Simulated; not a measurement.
Q: The mean radii <r> (bohr) of the occupied orbitals of an atom or ion are listed with their occupations. All-electron calculation, Dirac Kohn-Sham, AM05, spin-unpolarised, spherical densities, finite nucleus; Fermi nuclear charge, rms radius of each element as measured or else 0.836 A^(1/3) + 0.57 fm. Program: a radial shooting solver on a logarithmic mesh with Libxc functionals.

| orbital | occ. | <r> |
|---|---|---|
| 1s1/2 | 2 | 0.01530 |
| 2s1/2 | 2 | 0.06363 |
| 2p1/2 | 2 | 0.05198 |
| 2p3/2 | 4 | 0.06127 |
| 3s1/2 | 2 | 0.1654 |
| 3p1/2 | 2 | 0.1560 |
| 3p3/2 | 4 | 0.1729 |
| 3d3/2 | 4 | 0.1498 |
| 3d5/2 | 6 | 0.1549 |
| 4s1/2 | 2 | 0.3634 |
| 4p1/2 | 2 | 0.3634 |
| 4p3/2 | 4 | 0.3986 |
| 4d3/2 | 4 | 0.4001 |
| 4d5/2 | 6 | 0.4112 |
| 4f5/2 | 6 | 0.4149 |
| 4f7/2 | 8 | 0.4208 |
| 5s1/2 | 2 | 0.7889 |
| 5p1/2 | 2 | 0.8336 |
| 5p3/2 | 4 | 0.9190 |
| 5d3/2 | 4 | 1.093 |
| 5d5/2 | 6 | 1.128 |
| 6p1/2 | 1.66667 | 2.168 |
| 6p3/2 | 3.33333 | 2.438 |
| 7s1/2 | 2 | 5.083 |

Name the element and its charge. Open shells, if any, are shared by 2j + 1.

A: Z = 85, astatine, charge 0: At in [Xe] 4f14 5d10 6p5 7s2. The 1s radius gives Z: for a bare nucleus <r> = (2 gamma + 1)/(2Z) with gamma = sqrt(1 - (Z/c)^2), 0.01511 bohr for Z = 85, and screening makes it slightly larger (0.01530 here). The occupations add up to 85, and the charge is Z minus that.

The run behind this took 0.25 s on one thread (processor not recorded).
